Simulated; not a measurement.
Gas-phase electronic energies from the program, PBE0-D4/def2-TZVP geometries. CCSD(T)/CBS is the MP2 limit (def2-TZVPP, def2-QZVPP) plus CCSD(T) − MP2 in def2-TZVPP, frozen cores. DFT in def2-TZVPP. B3LYP here is the variant with VWN-RPA as its local correlation; programs differ in this. Elements past krypton have def2 core potentials. For Sn outer-core shells are correlated without core-valence functions, which leaves a few kJ/mol of doubt a bond. One conformer a species, not always the lowest.

`CS[SiH2][SiH3]` + `[F][Sn][SH]` → `C[S][Sn][F]` + `[SiH3][SiH2]S`  (substitution at a C–S bond)

```json
{"level": "PBE0-D4", "ΔE (kcal/mol)": "0.6"}
{"level": "ωB97M-V", "ΔE (kcal/mol)": "0.8"}
{"level": "B2PLYP", "ΔE (kcal/mol)": "0.4"}
{"level": "r2SCAN", "ΔE (kcal/mol)": "0.4"}
{"level": "PBE0", "ΔE (kcal/mol)": "0.6"}
{"level": "B3LYP", "ΔE (kcal/mol)": "0.4"}
{"level": "CCSD/def2-TZVPP", "ΔE (kcal/mol)": "0.7"}
{"level": "SCS-MP2/def2-QZVPP", "ΔE (kcal/mol)": "0.7"}
```

(1) What does CCSD(T)/CBS give? (Estimate.)

Largest T1 diagnostic among the species: 0.016.

Results:

(1) Computed: +0.4 kcal/mol. The listed levels differ from it by 0.2, 0.4, 0.0, 0.0, 0.2, 0.0, 0.3, 0.3 kcal/mol.

CCSD(T)/CBS has its own doubt, a few kJ/mol and more with outer-core shells, so smaller differences from it don't rank the levels.

Wall times of runs on species here (4 to 12 atoms): PBE0-D4/def2-TZVPP single point (4 runs), 0.5 to 3.9 s each; PBE0-D4/def2-TZVP vibrational analysis (3 runs), 10 s to 2.3 min each. They ran on 2 to 4 threads of AMD EPYC 9R45 or Arm Neoverse V1 (where recorded). Some hosts were shared, and the program was a development build.
